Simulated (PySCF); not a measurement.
C3H6OSi. Atoms are numbered in the order given.

```xyz
11

C      2.4136     0.8291     0.5114
C      1.2763     0.3931     0.4126
Si    -0.4355    -0.2718     0.2544
C     -1.5909     1.0482    -0.3557
O     -0.4691    -1.5020    -0.8719
H      3.4139     1.2158     0.5985
H     -0.8301    -0.7698     1.6074
H     -1.2588     1.4234    -1.3362
H     -2.6112     0.6481    -0.4663
H     -1.6255     1.8965     0.3457
H      0.1667    -2.2159    -0.7455
```
Charge 0, spin multiplicity 1.

Geometry optimised at r2SCAN-D4/def2-SVP. The structure was generated by enumeration; whether it is a known compound was not checked. Other conformers were not sampled.

Computed with HF/def2-TZVP (PySCF).

ESP charges are fitted to the potential on shells at 1.4 to 2.0 van der Waals radii. Atomic charges (e):

```json
[
 {"atom": "C1", "IAO": "-0.18", "Löwdin": "-0.09", "meta-Löwdin": "-0.15", "Mulliken": "…", "ESP fit": "-0.33"},
 {"atom": "C2", "IAO": "-0.40", "Löwdin": "-0.20", "meta-Löwdin": "-0.36", "Mulliken": "-0.28", "ESP fit": "-0.33"},
 {"atom": "Si3", "IAO": "1.36", "Löwdin": "0.23", "meta-Löwdin": "1.19", "Mulliken": "0.79", "ESP fit": "1.07"},
 {"atom": "C4", "IAO": "-0.72", "Löwdin": "-0.41", "meta-Löwdin": "-0.58", "Mulliken": "-0.50", "ESP fit": "-0.68"},
 {"atom": "O5", "IAO": "-0.85", "Löwdin": "-0.16", "meta-Löwdin": "-0.81", "Mulliken": "…", "ESP fit": "-0.77"},
 {"atom": "H6", "IAO": "0.20", "Löwdin": "0.13", "meta-Löwdin": "0.17", "Mulliken": "0.20", "ESP fit": "0.32"},
 {"atom": "H7", "IAO": "-0.21", "Löwdin": "-0.05", "meta-Löwdin": "-0.17", "Mulliken": "…", "ESP fit": "-0.22"},
 {"atom": "H8", "IAO": "0.14", "Löwdin": "0.13", "meta-Löwdin": "0.12", "Mulliken": "…", "ESP fit": "0.19"},
 {"atom": "H9", "IAO": "0.14", "Löwdin": "0.13", "meta-Löwdin": "0.11", "Mulliken": "…", "ESP fit": "0.17"},
 {"atom": "H10", "IAO": "0.14", "Löwdin": "0.12", "meta-Löwdin": "0.11", "Mulliken": "…", "ESP fit": "0.15"},
 {"atom": "H11", "IAO": "0.37", "Löwdin": "0.18", "meta-Löwdin": "0.35", "Mulliken": "0.35", "ESP fit": "0.43"}
]
```

**Question.** Some entries are withheld; supply them. (An estimate is asked for; the answer gives what the named calculation found.)

**Answer.** 
- C1, Mulliken: -0.22
- O5, Mulliken: -0.65
- H7, Mulliken: -0.08
- H8, Mulliken: 0.13
- H9, Mulliken: 0.13
- H10, Mulliken: 0.12

**Question.** Give the Mayer and Wiberg (Löwdin basis) orders of the bonds. (The exact figures need the calculation; the answer reports its results.)

**Answer.** 
```
bond    Mayer  Wiberg
------  -----  ------
C1–C2    2.87    3.03
C2–Si3   0.88    1.09
Si3–C4   1.00    1.19
Si3–O5   1.06    1.58
C1–H6    0.94    0.92
Si3–H7   0.98    0.90
C4–H8    0.95    0.90
C4–H9    0.96    0.90
C4–H10   0.96    0.90
O5–H11   0.87    1.02
```
